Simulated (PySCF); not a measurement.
These are TPSSh-D3(BJ)/def2-TZVP // B3LYP-D3(BJ)/def2-SVP (PySCF) values and carry that method's errors. Isolated molecules, 0 K electronic values unless said otherwise. Excitations are Tamm–Dancoff values on a coarser integration grid. The basis has no diffuse functions, so Rydberg states are missing or too high.

Reference species (SMILES): `Cc1ccc2ccccc2n1` (neutral, multiplicity 1).

S1–T1 gap (TDA): 1.02 eV
HOMO–LUMO gap: 4.30 eV

Changed species: `Cc1ccnc2ccccc12`.

### Question
Give the shifts of the S1–T1 gap (TDA) and HOMO–LUMO gap.

### Answer
the S1–T1 gap (TDA) goes up by 0.02 eV, to 1.04 eV; the HOMO–LUMO gap falls by 0.08 eV, to 4.22 eV.
